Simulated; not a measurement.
Reaction (ligand exchange at the Si–S bond): `C[O][AlH][S][SiH3]` + `[SiH3]C1=CN1` → `[SiH3]C1=CN1[SiH3]` + `C[O][AlH][SH]`

Calculated with an electronic-structure code (gas phase, PBE0-D4/def2-TZVP geometries, no zero-point term in ΔE). CCSD(T)/CBS is the MP2 limit (def2-TZVPP, def2-QZVPP) plus CCSD(T) − MP2 in def2-TZVPP, frozen cores. DFT in def2-TZVPP. One conformer a species, not always the lowest.

(1) Is it downhill or uphill in electronic energy at CCSD(T)/CBS, and by how much? (An estimate is asked.)

(2) What do these levels give: PBE-D4, PBE0-D4, ωB97X-V, ωB97M-V, B2PLYP, r2SCAN, PBE0, HF/def2-TZVPP, MP2/def2-TZVPP, CCSD/def2-TZVPP, HF/def2-QZVPP, HF/CBS(def2)? (Estimate.)

Largest T1 diagnostic among the species: 0.014.

## Answers

(1) The calculation gave: Uphill: ΔE = +0.37 eV.

(2) Computed: PBE-D4 0.39, PBE0-D4 0.43, ωB97X-V 0.39, ωB97M-V 0.37, B2PLYP 0.30, r2SCAN 0.37, PBE0 0.42, HF/def2-TZVPP 0.35, MP2/def2-TZVPP 0.34, CCSD/def2-TZVPP 0.36, HF/def2-QZVPP 0.33, HF/CBS(def2) 0.33 eV.

From PBE to PBE0 (25 % exact exchange), in def2-TZVPP and without D4, ΔE moves by +0.04 eV.

Wall-clock times of runs on species here (9 to 12 atoms): PBE-D4/def2-TZVPP single point (4 runs), 1.4 to 3.3 s each; CCSD(T)/def2-TZVPP single point (4 runs), 25 s to 3.3 min each. They ran on 2 to 4 threads of Arm Neoverse V1 or Arm Neoverse V2 (where recorded). Some hosts were shared with other jobs. The program was a development build.
